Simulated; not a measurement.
Reaction (formal exchange of groups at a Mo–N bond): `[CH3][Mo](=[NH])(=[NH])[NH2]` + CH₄ → `[CH3][Mo]([CH3])(=[NH])=[NH]` + NH₃

Calculated with an electronic-structure code (gas phase, PBE0-D4/def2-TZVP geometries, no zero-point term in ΔE). CCSD(T)/CBS is the MP2 limit (def2-TZVPP, def2-QZVPP) plus CCSD(T) − MP2 in def2-TZVPP, frozen cores. This one scheme is used for every species. DFT in def2-TZVPP. Elements past krypton have def2 core potentials. For Mo outer-core shells are correlated without core-valence functions, which leaves a few kJ/mol of doubt a bond. Each species was taken in one conformer, which may not be the lowest.

`[CH3][Mo](=[NH])(=[NH])[NH2]`:

```xyz
12

C     0.107   -0.656   -1.630
Mo   -0.062   -0.019    0.384
N     1.115   -0.955    1.240
N    -1.707   -0.347    0.811
N     0.329    1.877    0.497
H     1.125   -0.469   -1.981
H    -0.108   -1.722   -1.722
H    -0.603   -0.096   -2.244
H     1.415   -1.634    1.926
H    -2.438   -0.803    1.339
H     1.217    2.238    0.812
H    -0.388    2.584    0.567
```

CH₄:

Cartesian coordinates in Å:
```
C 0.000 0.000 0.000
H 0.518 0.082 0.955
H -1.071 -0.103 0.175
H 0.366 -0.874 -0.537
H 0.187 0.895 -0.593
```

`[CH3][Mo]([CH3])(=[NH])=[NH]`:

Z-matrix (Å, degrees):
```
C
Mo 1 2.110
H 1 1.095 2 108.3
H 1 1.095 2 108.3 3 119.0
H 1 1.091 2 113.4 3 -120.5
C 2 2.110 1 115.0 3 -59.5
N 2 1.725 1 107.3 3 59.8
N 2 1.725 1 107.3 3 -178.9
H 6 1.091 2 113.4 1 -179.7
H 6 1.095 2 108.3 1 -59.3
H 6 1.095 2 108.4 1 59.8
H 7 1.011 2 152.1 1 117.9
H 8 1.011 2 152.0 1 -117.9
```

NH₃:

Cartesian coordinates in Å:
```
N 0.163 -0.126 0.193
H -0.454 0.559 0.611
H 0.713 0.358 -0.507
H -0.421 -0.792 -0.297
```

```json
{"level": "BLYP-D4", "ΔE (kcal/mol)": "24.1", "difference from CCSD(T)/CBS": "2.0"}
{"level": "PBE0-D4", "ΔE (kcal/mol)": "22.2", "difference from CCSD(T)/CBS": "0.1"}
{"level": "ωB97X-V", "ΔE (kcal/mol)": "23.2", "difference from CCSD(T)/CBS": "1.1"}
{"level": "PBE", "ΔE (kcal/mol)": "22.7", "difference from CCSD(T)/CBS": "0.6"}
{"level": "BLYP", "ΔE (kcal/mol)": "24.0", "difference from CCSD(T)/CBS": "1.9"}
{"level": "PBE0", "ΔE (kcal/mol)": "22.3", "difference from CCSD(T)/CBS": "0.2"}
{"level": "r2SCAN0", "ΔE (kcal/mol)": "22.7", "difference from CCSD(T)/CBS": "0.6"}
{"level": "RPA@PBE/def2-TZVPP", "ΔE (kcal/mol)": "22.2", "difference from CCSD(T)/CBS": "0.1"}
{"level": "CCSD(T)/def2-SVP", "ΔE (kcal/mol)": "26.2", "difference from CCSD(T)/CBS": "4.1"}
{"level": "MP2/CBS(def2)", "ΔE (kcal/mol)": "21.8", "difference from CCSD(T)/CBS": "-0.3"}
{"level": "CCSD(T)/CBS", "ΔE (kcal/mol)": "22.1", "difference from CCSD(T)/CBS": "0"}
```

Largest T1 diagnostic among the species: 0.022, so the coupled-cluster value is less sure than usual.

Leaving LDA and LC-ωPBE aside and taking each functional with its dispersion term where it has one, the values, not all of them listed here, spread over 2.1 kcal/mol, from PBE-QIDH to CAM-B3LYP-D4. LDA lies +0.9 kcal/mol from PBE without D4. At CCSD(T), def2-SVP lies +4.1 kcal/mol from the extrapolated value and def2-TZVPP +0.3 kcal/mol.

CCSD(T)/CBS has its own doubt, a few kJ/mol and more with outer-core shells, so smaller differences from it don't rank the levels.

Wall-clock times of runs on species here (4 to 13 atoms): BLYP-D4/def2-TZVPP single point (4 runs), 0.25 to 3.1 s each on 2 to 4 threads; CAM-B3LYP-D4/def2-TZVPP single point (4 runs), 0.35 to 4.9 s each on 2 to 4 threads; B3LYP-D4/def2-TZVPP single point (4 runs), 0.4 to 6.5 s each on 2 to 4 threads; CCSD(T)/def2-QZVPP single point (2 runs), 4.8 to 10 s each on 2 threads; MP2/def2-QZVPP single point (2 runs), 21 to 38 s each on 4 threads; CCSD(T)/def2-TZVPP single point (4 runs), 0.55 s to 9.8 min each on 2 to 4 threads. They ran on various AMD EPYC, Arm Neoverse and Intel Xeon processors (where recorded). Some hosts were shared, so the times are rough. The program was a development build.
